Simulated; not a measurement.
`F/C=C/C(F)(F)F` and `FC(Cl)C(F)(F)F` differ in one atom or group.

PBE0-D4/def2-TZVP geometries, multiplicity 1.

```csv
property,`F/C=C/C(F)(F)F`
LUMO energy (B3LYP/def2-TZVPP) / eV,-0.96
LUMO energy (ωB97M-V/def2-TZVPP) / eV,1.54
HOMO–LUMO gap (B3LYP/def2-TZVPP) / eV,7.41
zero-point energy (PBE0-D4/def2-TZVP) / kJ/mol,131.8
size of the dipole moment (B3LYP/def2-TZVPP) / D,1.19
HOMO energy (ωB97M-V/def2-TZVPP) / eV,-10.88
```

Task: Give the same properties after the change, and the shifts. (Estimate.)

Result: The calculation gave: 
```tsv
property	`FC(Cl)C(F)(F)F`	shift
LUMO energy (B3LYP/def2-TZVPP) / eV	-0.17	0.79
LUMO energy (ωB97M-V/def2-TZVPP) / eV	2.35	0.81
HOMO–LUMO gap (B3LYP/def2-TZVPP) / eV	9.07	1.66
zero-point energy (PBE0-D4/def2-TZVP) / kJ/mol	95.1	-36.7
size of the dipole moment (B3LYP/def2-TZVPP) / D	1.40	0.21
HOMO energy (ωB97M-V/def2-TZVPP) / eV	-11.81	-0.93
```

With PBE0 the HOMO falls by 0.89 eV and the LUMO rises by 0.84 eV, so the gap widens by about 1.73 eV. PBE moves the HOMO by -0.70 eV and ωB97M-V by -0.93 eV. The zero-point energy changes by -36.7 kJ/mol with -3 modes. Dipoles are sizes alone; their direction can turn.

B3LYP here is the variant with VWN-RPA as its local correlation; programs differ in this.

Positive LUMOs are unbound, so they and the gaps depend on the basis.

Wall times of runs on species here (8 to 9 atoms): PBE0-D4/def2-TZVPP single point (2 runs), 3.6 to 5.5 s each on 2 to 4 threads; PBE0-D4/def2-TZVP vibrational analysis (2 runs), 76 s to 3 min each on 2 to 4 threads, plus one NVIDIA H100 GPU for one of the runs. The processor was Intel Xeon at 2.7 GHz (where recorded). Some hosts and some GPUs were shared, and the program was a development build.
